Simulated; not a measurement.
Isolated molecules relaxed with PBE0-D4/def2-TZVP; ΔE leaves out vibrations. CBS: MP2 limit from def2 TZ/QZ plus the TZ coupled-cluster correction, frozen cores. DFT in def2-TZVPP. B3LYP here is the variant with VWN-RPA as its local correlation; programs differ in this. For Se outer-core shells are correlated without core-valence functions, which leaves a few kJ/mol of doubt a bond. Scalar relativity is left out up to krypton. Each species was taken in one conformer, which may not be the lowest.

Reaction (substitution at a C–C bond): `CC(O)CCO` + `B[SeH]` → `B[Se]C(C)O` + `CCO`

Problem. Is it downhill or uphill in electronic energy at CCSD(T)/CBS, and by how much? (An estimate is asked.)

Solution. The calculation gave: Uphill: ΔE = +0.09 eV.

Problem. What do these levels give: B3LYP-D4, ωB97X-V, PBE0, HF/def2-TZVPP, MP2/def2-TZVPP, CCSD/def2-TZVPP? (Estimate.)

Solution. The calculation gave: B3LYP-D4 0.05, ωB97X-V 0.14, PBE0 0.07, HF/def2-TZVPP 0.16, MP2/def2-TZVPP 0.06, CCSD/def2-TZVPP 0.14 eV.

Largest T1 diagnostic among the species: 0.013.

In def2-TZVPP, CCSD(T) changes the Hartree–Fock value by −0.05 eV (the triples alone add −0.02 eV) and MP2 changes it by −0.10 eV. From PBE to PBE0 (25 % exact exchange), in def2-TZVPP and without D4, ΔE moves by +0.07 eV.

Wall times of runs on species here (5 to 16 atoms): PBE0-D4/def2-TZVPP single point (4 runs), 1.2 to 11 s each on 2 to 4 threads, plus one NVIDIA H100 GPU for one of the runs; PBE0-D4/def2-TZVP vibrational analysis (2 runs), 31 to 63 s each on 2 threads. They ran on AMD EPYC 7R13 or Arm Neoverse V1 (where recorded). Some hosts and some GPUs were shared, so the times are rough. The program was a development build.
